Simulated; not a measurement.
The numbers below are computed, except where a source is named.
La+, configuration [Xe] 5d1 6p1 (not the ground configuration). Code: a radial shooting solver on a logarithmic mesh with Libxc functionals. Model: scalar-relativistic Kohn-Sham, PBE, spin-polarised, spherical densities, finite nucleus; open shells are filled with parallel spins first (spin-orbit coupling, left out, can overturn this in heavy ions); Fermi nuclear charge, rms radius 4.855 fm.

Unscreened Slater integrals over Kohn-Sham orbitals (cm^-1). They are taken over the spin-up orbitals.

integral    value
F0(6p,6p)   40091
F2(6p,6p)   22137
F0(6p,5d)   47814
F2(6p,5d)   17767
G1(6p,5d)   10211
G3(6p,5d)  7868.0
F0(6p,5p)   50371
F2(6p,5p)   12002
G0(6p,5p)  2238.5
G2(6p,5p)  3029.3
F0(6p,5s)   51024
G1(6p,5s)  3622.7
F0(5d,5d)   72982
F2(5d,5d)   37681
F4(5d,5d)   24785
F0(5d,5p)   85616
F2(5d,5p)   40409
G1(5d,5p)   46240
G3(5d,5p)   28562
F0(5d,5s)   88599
G2(5d,5s)   28679
F0(5p,5p)  109820
F2(5p,5p)   59341
F0(5p,5s)  117140
G1(5p,5s)   78542
F0(5s,5s)  126630

Derived for the open shells (J is the average intra-shell exchange parameter used in DFT+U). 5d: Racah B = F2/49 - 5 F4/441 = 488.0 cm^-1, C = 35 F4/441 = 1967 cm^-1, C/B = 4.03, F4/F2 = 0.658, J = (F2 + F4)/14 = 4462 cm^-1. 6p: J = F2/5 = 4427 cm^-1.

Timing: the calculation behind this needed 0.32 s on one thread (processor not recorded).
